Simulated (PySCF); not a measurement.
A PySCF script (with the pyscf-properties extension) for the NMR shieldings of `C[NH][GaH][CH]1[CH2][GeH2][CH2]1`, C$_{4}$H$_{12}$GaGeN, on a GFN2-xTB geometry:

```python
import basis_set_exchange as bse
import numpy as np
from pyscf import gto, dft
from pyscf.prop import nmr

atoms = """
C     3.865982   -0.238023    0.059174
N     2.500668   -0.691925   -0.184183
Ga    0.974274    0.197002    0.292380
C    -0.962587   -0.327677   -0.077317
C    -1.690632    0.713260   -0.951909
Ge   -3.362466    0.277642    0.042166
C    -1.835112   -0.289011    1.191950
H     3.820810    0.725897    0.574252
H     4.420282   -0.102725   -0.876268
H     4.420634   -0.940287    0.691646
H     2.498285   -1.583906   -0.668411
H     1.242238    1.556982    1.055789
H    -1.043108   -1.316323   -0.546349
H    -1.591667    0.560646   -2.026560
H    -1.359750    1.727572   -0.711407
H    -4.406703    1.312611    0.451382
H    -4.121727   -0.887700   -0.554572
H    -1.530823    0.529478    1.851028
H    -1.848401   -1.214262    1.768015
"""
names = dict.fromkeys(["C", "N", "Ga", "Ge", "H"], "pcSseg-1")
basis = {el: gto.basis.parse(bse.get_basis(n, elements=[el], fmt="nwchem")) for el, n in names.items()}
mol = gto.M(atom=atoms, basis=basis, charge=0, verbose=0)
mf = dft.RKS(mol, xc="PBE0")
mf.grids.level = 2
mf.grids.alignment = dft.numint.BLKSIZE   # the property module wants whole blocks of grid points
mf.conv_tol = 1e-9
mf.kernel()

calc = nmr.RKS(mf)   # GIAO
C = mf.mo_coeff
Co = C[:, mf.mo_occ > 0]
resp = mf.gen_response(singlet=True, hermi=2)
def vind(x):   # induced exchange potential for any number of trial vectors
    d = np.einsum("pi,xij,qj->xpq", C, 2 * x.reshape(-1, C.shape[1], Co.shape[1]), Co, optimize=True)
    return np.einsum("xpq,pi,qj->xij", resp(d - d.transpose(0, 2, 1)), C, Co, optimize=True).ravel()
mo1, _ = nmr.rhf.solve_mo1(calc, with_cphf=vind)
sigma = calc.kernel(mo1)
for i, s in enumerate(sigma):   # ppm
    print("%2d %-2s %9.2f" % (i, mol.atom_pure_symbol(i), np.trace(s) / 3))
```

Q: What does it print?

A: 
```
 0 C     147.74
 1 N     180.62
 2 Ga   1329.26
 3 C     156.47
 4 C     161.62
 5 Ge   1385.54
 6 C     161.07
 7 H      28.43
 8 H      28.43
 9 H      28.43
10 H      29.34
11 H      26.30
12 H      29.17
13 H      30.09
14 H      29.53
15 H      25.98
16 H      26.59
17 H      29.45
18 H      30.06
```

These numbers come from an equivalent density-fitted implementation of the same equations, which agrees with the script to about 0.01 ppm for H and up to a few tenths of a ppm for heavy atoms, so last digits may differ.

Relativistic effects, spin–orbit coupling among them, are left out; they matter for Ga, Ge and for the light atoms bonded to it.

Size and cost of the density-fitted run: 227 basis functions, 2.2 min wall time on 1 thread of an Intel Xeon, shared host; peak memory 1.1 GiB.
